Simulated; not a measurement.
Correlation energies from several functionals, in hartree. Species: Lr+ [Rn] 5f14 7s2; Se+ [Ar] 3d10 4s2 4p3; Cs [Xe] 6s1; Cu [Ar] 3d10 4s1. Method: non-relativistic Kohn-Sham, PBE, spin-polarised, spherical densities, point nucleus; computed with a radial shooting solver on a logarithmic mesh with Libxc functionals. Every spin shell is full or empty, so the densities are truly spherical. Functionals are evaluated on that one density, not self-consistently.

| functional | Lr+ | Se+ | Cs | Cu |
|---|---|---|---|---|
| PW92 | -11.049 | -2.9851 | -5.2580 | -2.5436 |
| VWN5 | -11.092 | -2.9995 | -5.2803 | -2.5558 |
| PZ | -11.064 | -2.9793 | -5.2586 | -2.5387 |
| Wigner | -5.5406 | -1.6819 | -2.9019 | -1.5138 |
| Chachiyo | -10.939 | -2.9397 | -5.1906 | -2.5035 |
| PBE | -6.6561 | -1.5860 | -2.9559 | -1.3411 |
| PBEsol | -7.4078 | -1.8161 | -3.3409 | -1.5388 |
| LYP | -5.6814 | -1.5824 | -2.7802 | -1.3692 |
| P86 | -7.4517 | -1.8037 | -3.3563 | -1.5246 |
| PW91 | -7.1183 | -1.7237 | -3.1912 | -1.4562 |
| AM05 | -10.468 | -2.7579 | -4.9044 | -2.3404 |
| OP (B88) | -5.5963 | -1.5218 | -2.6994 | -1.3182 |
| r2SCAN | -6.7351 | -1.6055 | -2.9715 | -1.3720 |
| B95 | -8.3367 | -1.9034 | -3.6134 | -1.5987 |
| Tao-Mo | -6.5381 | -1.5143 | -2.8573 | -1.2775 |

Cost: 4 timed runs behind this needed 0.28 to 0.5 s of wall time each, on one thread (processor not recorded).
